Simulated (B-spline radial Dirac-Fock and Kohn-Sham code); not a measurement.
# Ionisation of each subshell: Np³⁶⁺

System: the Np³⁶⁺ ion in the configuration [Kr] 4d10 4f11; nuclear rms radius 5.7436 fm (A = 237).

Input file task.json (cfg lists n, l and occupation; rrms is the nuclear radius in fm):

```json
{"items": [{
  "Z": 93,
  "q": 36,
  "cfg": [[1, 0, 2], [2, 0, 2], [2, 1, 6], [3, 0, 2], [3, 1, 6], [3, 2, 10], [4, 0, 2], [4, 1, 6], [4, 2, 10], [4, 3, 11]],
  "A": 237,
  "rrms": 5.7436,
  "do": ["binding"]
}]}
```

Run with: `python xray_run.py task.json out`

Level of theory: Dirac-Fock ΔSCF + Breit + QED; an atomic code on a B-spline grid. Electron correlation is not included. Energies are counted from the vacuum level.

All terms are in eV, carry their sign (relaxation lowers the binding energy) and add up to the binding energy; ⟨r⟩ is the mean radius of the orbital in the initial state.

```
  subshell  −ε (Koopmans)  relaxation    Breit  self-energy  vacuum polarisation  binding energy  ⟨r⟩ (bohr)
    K (1s)       120798.9      -84.70  -497.83      -356.77                90.54        119950.1       0.013
   L1 (2s)        23849.5      -43.45   -62.62       -58.84                14.41         23699.0       0.056
L2 (2p1/2)        23026.9      -49.13  -103.41        -5.53                 1.77         22870.6       0.045
L3 (2p3/2)        18980.0      -43.08   -55.05        -5.50                -0.41         18875.9       0.055
   M1 (3s)         7024.4      -18.27   -13.01       -13.97                 3.40          6982.5       0.144
M2 (3p1/2)         6652.1      -19.71   -21.56        -1.73                 0.47               ?       0.136
M3 (3p3/2)         5702.3      -16.77   -10.94        -1.53                -0.12          5673.0       0.154
M4 (3d3/2)         5119.7      -20.02    -9.77         0.79                -0.13          5090.5       0.133
M5 (3d5/2)         4929.2      -19.03    -6.65         0.31                -0.12          4903.7       0.138
   N1 (4s)         2678.3       -3.84    -3.58        -3.94                 0.96          2667.9       0.309
N2 (4p1/2)         2508.3       -4.03    -5.77        -0.47                 0.14          2498.2       0.306
N3 (4p3/2)         2243.2       -3.07    -2.77        -0.43                -0.03          2236.9       0.338
N4 (4d3/2)         1972.0       -3.40    -2.24         0.19                -0.03          1966.5       0.331
N5 (4d5/2)         1921.6       -3.09    -1.43         0.07                -0.03          1917.2       0.340
 N6,7 (4f)         1569.6       -3.74    -0.42         0.14                -0.02          1565.6       0.323
```

Problem. Which binding energy belongs in the row of M2 (3p1/2)?

Solution. 6609.6 eV, the sum of the terms in that row (to rounding).

For the deepest level, K (1s), the Breit terms make up -0.415 % of the binding energy, QED -0.222 % and orbital relaxation -0.071 %.

Going to the tabulated ground configuration of the next ion removes an electron from N6,7 (4f), computed at 1565.6 eV. NIST lists 1510 ± 70 eV as the ionisation energy of this species (theoretical), -55.56 eV from the computed value, within the stated uncertainty.
